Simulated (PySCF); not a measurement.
## Broadened absorption spectrum of C4H8GaNO2

Species: C4H8GaNO2.
Bonds: C1–O2, O2–C3, C3–O4 (double), C3–C5, C5–C6, C6–N7 (triple), N7–Ga8. Hydrogens: H9, H10, H11 on C1; H12, H13 on C5; H14, H15, H16 on Ga8.

Computed with TDDFT CAM-B3LYP/def2-SVPD, vertical, gas phase, core orbitals frozen in the response in PySCF 2.14.0, density-fitted response routines. One conformer (not necessarily the lowest) at the PBE0-D3(BJ)/def2-SVP geometry, without solvent, vibrations or thermal averaging. The CAM-B3LYP/def2-SVPD calculation is non-relativistic and has no spin–orbit coupling, an omission that weighs most on gallium. Torsions of this conformer, `[CH3:1][O:2][C:3](=[O:4])[CH2:5][C:6]#[N+:7][GaH3-:8]`: C1–O2–C3–O4 1°, O2–C3–C5–C6 12°.

Computed states:

```tsv
state	E (eV)	f
S1	6.03	0.0007
S2	6.27	0.0011
S3	6.35	0.018
S4	6.40	0.0027
S5	6.64	0.230
S6	6.80	0.032
S7	6.81	0.040
S8	7.18	0.063
S9	7.19	0.049
S10	7.30	0.011
```

Broadening: Gaussians 0.25 eV wide at half height, area fixed by f = 4.319×10⁻⁹ ∫ε dν̃. The width is an assumption, not a result. The curve ends short of the highest state used, and states not computed would add to its high-energy end.

(1) Give the broadened spectrum and its maxima.

(2) On this curve, what absorbance would a 10⁻⁴ mol/L sample give at 193 nm over a 1 cm path?

## Answers

(1) 
```
E (eV)  ε (L mol⁻¹ cm⁻¹)
  5.66                 0
  5.70                 1
  5.75                 2
  5.79                 5
  5.84                14
  5.89                30
  5.93                47
  5.98                73
  6.02                98
  6.07               156
  6.11               260
  6.16               537
  6.20               913
  6.25              1546
  6.29              2091
  6.34              2736
  6.38              3378
  6.43              5035
  6.47              7755
  6.52             13355
  6.56             18938
  6.61             25039
  6.65             27419
  6.70             26326
```

Maxima: 186 nm (6.66 eV), ε about 28000, made up of S5 (89%) (ε in L mol⁻¹ cm⁻¹; maxima over ε = 5, shares over 10%).

(2) 193 nm is 6.424 eV, where ε is about 4800 L mol⁻¹ cm⁻¹, so A = ε c l ≈ 0.48 (Beer–Lambert, with the gas-phase spectrum and the assumed width).

The TDDFT CAM-B3LYP/def2-SVPD run behind this (16 atoms in its input) needed 6.3 min (wall time) on one thread of Arm Neoverse N1, with a peak memory of 1.4 GiB. The host was shared with other jobs.
